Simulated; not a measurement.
The gradient vanishes at this geometry of Ge3H7.

```xyz
10

Ge     1.3282     1.3995     0.7838
Ge    -0.3461     0.6509    -0.8292
Ge    -1.3944    -1.5045    -0.3585
H      2.5795     0.4802     0.7880
H      0.7128     1.3958     2.2035
H      1.7820     2.8392     0.4412
H      0.2422     0.6664    -2.2759
H     -0.3840    -2.6776    -0.4751
H     -2.5512    -1.7568    -1.3558
H     -1.9693    -1.4933     1.0781
```
Charge 0, spin multiplicity 2.

**Question.** A frequency calculation with PBE/def2-TZVP, unrestricted as run follows. What does it show?

**Answer.** Minimum. Harmonic wavenumbers (cm⁻¹): 56, 58, 59, 212, 277, 306, 390, 407, 467, 491, 619, 746 (the lowest ones). At this point <S²> = 0.75.
